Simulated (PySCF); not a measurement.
The same groups moved round the core (n-butane trifluoromethyl+silyl). Isolated molecules, 0 K electronic values unless said otherwise. One relaxed conformer stands for each flexible species; it need not be the lowest. Strings in code marks are SMILES.

Method: M06-2X/def2-TZVP // B3LYP-D3(BJ)/def2-SVP run with PySCF 2.14.0. All candidates: neutral, multiplicity 1. Delta-SCF ions had no search for a lower state. Excitations are Tamm–Dancoff values on a coarser integration grid. The basis has no diffuse functions, so Rydberg states are missing or too high.

```json
{
  "vertical ionisation energy (Delta-SCF)": "10.60 eV",
  "S1 excitation (TDA)": "8.23 eV",
  "HOMO": "-9.65 eV"
}
```

Problem. Name which member has these values.
A. `CC[C@@H]([SiH3])CC(F)(F)F` (C–C–C–Si torsion -63°, Si–C–C–C torsion -64°)
B. `C[C@@H]([SiH3])CCC(F)(F)F` (Si–C–C–C torsion -63°, C–C–C–C torsion -176°)
C. `CC[C@@H](C[SiH3])C(F)(F)F` (C–C–C–C torsion 173°, C–C–C–Si torsion -63°)
D. `CC[C@@](C)([SiH3])C(F)(F)F` (C–C–C–Si torsion 56°)

Solution. A, `CC[C@@H]([SiH3])CC(F)(F)F` (C–C–C–Si torsion -63°, Si–C–C–C torsion -64°). The others give `CC[C@@](C)([SiH3])C(F)(F)F` (C–C–C–Si torsion 56°): 10.72 eV, 8.51 eV, -9.81 eV; `CC[C@@H](C[SiH3])C(F)(F)F` (C–C–C–C torsion 173°, C–C–C–Si torsion -63°): 11.17 eV, 8.67 eV, -10.23 eV; `C[C@@H]([SiH3])CCC(F)(F)F` (Si–C–C–C torsion -63°, C–C–C–C torsion -176°): 10.54 eV, 7.97 eV, -9.58 eV
